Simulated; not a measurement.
Results of a calculation; reference values are marked as such.
Question: Neutral americium, [Rn] 5f7 7s2. Code: a radial shooting solver on a logarithmic mesh with Libxc functionals. Model: non-relativistic Kohn-Sham, r2SCAN, spin-polarised, spherical densities, point nucleus; meta-GGA in the generalised Kohn-Sham scheme. Every spin shell is full or empty, so the densities are truly spherical. Functionals are evaluated on that one density, not self-consistently. Rank these orbital-free kinetic functionals by their error against the exact value of the orbitals, and give that value: Thomas-Fermi, von Weizsacker, TF + vW, TF + vW/9, TF + vW/5, LC94, APBEK, revAPBEK, Perdew 92, Thakkar, Pearson, LKT, PG1, DePristo-Kress, Ernzerhof.

Answer: Exact: 27695.5 hartree. From best to worst, with 100 (|E| - |E exact|)/|E exact| (equal figures are ties): LC94 +0.05, APBEK +0.07, DePristo-Kress -0.18, revAPBEK +0.19, Ernzerhof -0.44, Perdew 92 -0.63, TF + vW/9 -0.63, Pearson -0.77, Thakkar -0.80, TF + vW/5 +2.34, Thomas-Fermi -4.35, PG1 +11.63, LKT +14.94, TF + vW +29.07, von Weizsacker -66.58.

The calculation behind this took 1.2 s of wall time on one thread (processor not recorded).
